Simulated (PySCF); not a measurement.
Electric field gradients of Ag(en)(OH)2, C2H10AgN2O2

Geometry:
```csv
atom,x (Å),y (Å),z (Å)
Ag1,-0.978,-1.007,0.035
N2,1.317,-0.681,0.097
C3,1.617,0.675,-0.330
C4,0.628,1.665,0.283
N5,-0.738,1.312,-0.067
H6,1.640,-0.876,1.042
H7,1.708,-1.399,-0.508
H8,2.647,0.997,-0.085
H9,1.527,0.712,-1.428
H10,0.718,1.625,1.381
H11,0.911,2.690,-0.020
H12,-0.989,1.602,-1.010
H13,-1.434,1.705,0.562
O14,-3.010,-0.825,0.062
H15,-3.387,-1.710,0.135
O16,-0.674,-3.029,0.010
H17,-1.532,-3.456,-0.096
```

Spin multiplicity 2.

[PySCF 2.14.0: field gradients with picture change; PBE0/pcH-1 (dyall-v2z on Ag), 2c X2C, spin–orbit coupling included (SNSO), gas phase, finite nuclei, PBE0-D3(BJ)/def2-SVP geometry]

Quadrupole moments (barn): 17O -0.02558, 14N 0.02044.

Task: Give Vzz, the asymmetry η and eQq/h.

Result: 
```json
{"nucleus": "17O", "atoms": "O14/O16", "Vzz (au)": "-1.587", "η": "0.62", "eQq/h (MHz)": "9.54"}
{"nucleus": "14N", "atoms": "N2/N5", "Vzz (au)": "-0.873", "η": "0.22", "eQq/h (MHz)": "-4.19"}
```

Task: What do the heavy atoms' gradients become without picture change?

Result: 
| atoms | with picture change | without |
| --- | --- | --- |
| Ag1 | 0.821 | 1.124 |

Vzz in au. Without picture change the untransformed operator acts on decoupled orbitals, whose amplitude near the nucleus is too large.

Time and hardware: the PySCF run behind this (17 atoms in its input) took 15 min of wall time on one thread of Arm Neoverse V1, with a peak memory of 2 GiB. The host was shared with other jobs, which can slow a run.
